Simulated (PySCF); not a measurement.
Isomers of C8H5NO, mass 131.037 u with the commonest isotopes. Theory: PBE0/pcSseg-1 in PySCF (dipole) on a GFN2-xTB geometry, gas phase. One conformer each, none proved a minimum here; rigid rotors.

Question: Order these by rotational constant C, largest first.
A. `[N:1]#[C:2][c:3]1[cH:4][cH:5][c:6]([CH:7]=[O:8])[cH:9][cH:10]1` with C5–C6–C7–O8 0° (4-formylbenzonitrile)
B. `N#Cc1ccccc(=O)c1`
C. `[CH:1]#[C:2][C:3](=[O:4])[c:5]1[cH:6][cH:7][cH:8][cH:9][n:10]1` with C2–C3–C5–C6 180°

Answer: C (766.2 MHz), B (742.7 MHz), A (631.1 MHz).

Question: Order these by rotational constant B, largest first.
A. `[N:1]#[C:2][C:3](=[O:4])[c:5]1[cH:6][cH:7][cH:8][cH:9][cH:10]1` with C2–C3–C5–C6 180°
B. `[N:1]#[C:2][c:3]1[cH:4][cH:5][c:6]([CH:7]=[O:8])[cH:9][cH:10]1` with C5–C6–C7–O8 0° (4-formylbenzonitrile)
C. `N#Cc1ccccc(=O)c1`
D. `[CH:1]#[C:2][C:3](=[O:4])[c:5]1[cH:6][cH:7][cH:8][cH:9][n:10]1` with C2–C3–C5–C6 180°

Answer: C (1121 MHz), D (1035 MHz), A (994.3 MHz), B (720.6 MHz).

Question: Order these by radius of gyration √(Σ m r²/M), largest first.
A. `N#CC1=CC(=O)C=CC=C1`
B. `[N:1]#[C:2][c:3]1[cH:4][cH:5][c:6]([CH:7]=[O:8])[cH:9][cH:10]1` with C5–C6–C7–O8 0° (4-formylbenzonitrile)
C. `[CH:1]#[C:2][C:3](=[O:4])[c:5]1[cH:6][cH:7][cH:8][cH:9][n:10]1` with C2–C3–C5–C6 180°

Answer: B (2.472 Å), A (2.279 Å), C (2.244 Å).

```json
{"SMILES": "N#Cc1ccccc(=O)c1", "point group": "Cs", "Ia (u·Å²)": "229.60", "Ib (u·Å²)": "450.88", "Ic (u·Å²)": "680.49", "κ": "-0.48", "μa (D)": "2.01", "μb (D)": "4.80", "μc (D)": "0.00"}
{"SMILES": "N#CC(=O)c1ccccc1", "point group": "Cs", "Ia (u·Å²)": "171.30", "Ib (u·Å²)": "508.29", "Ic (u·Å²)": "679.59", "κ": "-0.77", "μa (D)": "4.93", "μb (D)": "0.46", "μc (D)": "0.00"}
{"SMILES": "N#Cc1ccc(C=O)cc1", "point group": "Cs", "Ia (u·Å²)": "99.38", "Ib (u·Å²)": "701.36", "Ic (u·Å²)": "800.73", "κ": "-0.96", "μa (D)": "1.59", "μb (D)": "1.89", "μc (D)": "0.00"}
{"SMILES": "C#CC(=O)c1ccccn1", "point group": "Cs", "Ia (u·Å²)": "171.25", "Ib (u·Å²)": "488.38", "Ic (u·Å²)": "659.63", "κ": "-0.75", "μa (D)": "3.12", "μb (D)": "1.67", "μc (D)": "0.00"}
```

Timing: 4 timed runs behind this (PBE0/pcSseg-1 NMR shielding; inputs of 15 atoms) took 20 to 67 s of wall time each, on one thread of Intel Xeon at 2.7 GHz (where recorded). Some hosts were shared, so the times are rough.
